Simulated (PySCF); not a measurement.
Isomers of C6H9F3OS, one GFN2-xTB conformer each. Single-point energies are computed at PBE0/pcSseg-1 (PySCF, gas phase, no added dispersion term), electronic only.

```json
{"SMILES": "C=C([C@@H](C)C(F)(F)F)[S@@](C)=O", "GFN2-xTB relative energy (kcal/mol)": "28.9"}
{"SMILES": "O=[S@@]1CC[C@@H](CC(F)(F)F)C1", "GFN2-xTB relative energy (kcal/mol)": "0.0"}
```

Conformers: `[CH2:1]=[C:2]([C@@H:3]([CH3:4])[C:5]([F:6])([F:7])[F:8])[S@@:9]([CH3:10])=[O:11]` with C1–C2–C3–C4 -65°, C1–C2–S9–C10 81°; `[O:1]=[S@@:2]1[CH2:3][CH2:4][C@@H:5]([CH2:6][C:7]([F:8])([F:9])[F:10])[CH2:11]1` with C4–C5–C6–C7 -67°, O1–S2–C3–C4 -115°, S2–C3–C4–C5 34°, C3–C4–C5–C6 -172°, C4–C5–C11–S2 44°.

Question: What does PBE0/pcSseg-1 give for the same structures?

Answer: 
```
                          SMILES  PBE0/pcSseg-1 E (Eh)  PBE0/pcSseg-1 (kcal/mol)  GFN2-xTB (kcal/mol)  point group
   O=[S@@]1CC[C@@H](CC(F)(F)F)C1           -1006.12497                       0.0                  0.0           C1
C=C([C@@H](C)C(F)(F)F)[S@@](C)=O           -1006.08964                      22.2                 28.9           C1
```

Both levels put the same isomer lowest. As drawn, the higher has a C=C bond outside aromatic rings, which the lower lacks.

Question: Which frontier levels, dipoles and rotational constants go with these structures?

Answer: 
```csv
SMILES,"HOMO (eV, PBE0/pcSseg-1)",LUMO (eV),dipole (D),"A, B, C (MHz)"
O=[S@@]1CC[C@@H](CC(F)(F)F)C1,-6.65,0.69,3.41,"2386, 441.7, 424.8"
C=C([C@@H](C)C(F)(F)F)[S@@](C)=O,-7.05,-0.98,4.66,"1642, 617.2, 590.1"
```

Cost: of two timed runs behind this (PBE0/pcSseg-1 NMR shielding; inputs of 20 atoms), the shorter took 92 s of wall time and the longer 1.8 min, on one thread of Intel Xeon at 2.7 GHz (where recorded). Some hosts were shared, so the times are rough.
